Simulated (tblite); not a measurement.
Species: C₂H₆BF₃OSi.
Structure used (GFN2-xTB), in Å, numbered top down from 1:
```xyz
14
C2H6BF3OSi angstrom
F      2.400    0.892    0.447
C      2.020   -0.399    0.412
F      3.112   -1.113    0.693
F      1.194   -0.555    1.465
O      1.506   -0.773   -0.730
B      0.377   -0.244   -1.322
C     -0.542    0.816   -0.675
Si    -2.016   -0.056    0.203
H      0.167   -0.742   -2.358
H     -0.987    1.476   -1.416
H     -0.055    1.441    0.072
H     -2.783   -0.812   -0.790
H     -2.845    1.014    0.763
H     -1.549   -0.947    1.264
```

Level: GFN2-xTB in tblite, geometry and Hessian alike; calculated harmonic values, unscaled, isolated species. This tight-binding method is rough: wavenumbers can miss measured ones by several per cent, in bad cases by 10 to 20. Modes of hydrogen on boron and silicon can be 10 to 20 % off. One conformer, not necessarily the lowest.

Harmonic wavenumbers (cm⁻¹): 45.4, 78.3, 92.7, 118.6, 151.5, 271.0, 324.2, 408.0, 437.9, 513.1, 529.0, 548.0, 577.5, 614.6, 663.8, 757.4, 771.0, 779.9, 789.2, 793.7, 809.6, 949.3, 1025.7, 1029.2, 1056.0, 1090.0, 1105.5, 1212.2, 1245.6, 1468.4, 2257.7, 2264.6, 2298.4, 2663.6, 3002.4, 3007.5.

A = 3382, B = 944.9, C = 893.4 MHz; mass 142.023 u (most abundant isotopes); point group C1, symmetry number 1.

Question: Zero-point energy?

Answer: ½Σν̃ = 17875 cm⁻¹ = 51.11 kcal/mol.

Question: Entropy at 298.15 K, 1 bar (ideal gas, RRHO, classical rotation)?

Answer: Translation 40.79, rotation 29.11, vibration 27.90: S = 97.8 cal/(mol K).

Question: And Cp and H(298.15 K) − H(0)?

Answer: Cp = 36.97 cal/(mol K), of which vibrations give 29.02 (their classical limit is 36 R = 71.5); H(298.15 K) − H(0) = 6.72 kcal/mol without the zero-point energy, 4.35 from vibrations.

Question: Blend soft modes into free rotors: weight 1/[1 + (100 cm⁻¹/ν̃)⁴] for the oscillator and the rest for a rotor with moment μB/(μ + B), μ = h/(8π²ν), B = 10⁻⁴⁴ kg m². What vibrational entropy results?

Answer: 25.43 cal/(mol K) in place of 27.90, which changes −T·S at 298.15 K by +0.74 kcal/mol.

Question: What must be added to the electronic energy to get the Gibbs energy at 298.15 K and 1 bar?

Answer: ZPE + [H(298.15 K) − H(0)] − T·S = 51.11 + 6.72 − 29.16 = 28.67 kcal/mol.

Question: Which modes carry the vibrational entropy at 298.15 K?

Answer: 45.4 cm⁻¹: 5.01; 78.3 cm⁻¹: 3.93; 92.7 cm⁻¹: 3.60; 118.6 cm⁻¹: 3.12; 151.5 cm⁻¹: 2.65; 271.0 cm⁻¹: 1.59 cal/(mol K); the other 30 give 7.99 together.

Question: How do the functions run with temperature in this model?

Answer: 
| T (K) | S (cal/(mol K)) | Cp (cal/(mol K)) | H − H(0) (kcal/mol) | G − H(0) (kcal/mol) | ln q(vib) |
| --- | --- | --- | --- | --- | --- |
| 150 | 77.9 | 22.4 | 2.31 | -9.38 | 3.05 |
| 250 | 91.7 | 32.4 | 5.04 | -17.88 | 5.52 |
| 400 | 109.8 | 45.0 | 10.91 | -33.03 | 9.20 |
| 600 | 130.3 | 55.6 | 21.07 | -57.11 | 13.92 |
| 900 | 154.7 | 64.4 | 39.19 | -100.01 | 20.32 |

q(vib) and H(0) count from the zero-point level.

Hindered rotation and anharmonicity are outside this model. Other conformers, if any are populated, would add a mixing term that is left out. The structure is chiral; the term R ln 2 for an equal mix with its mirror image is left out.

Hardware: an Arm Neoverse V2 with one thread, no GPU, on a shared host. Cost: 0.36 s wall. The figure is for the frequency step alone.
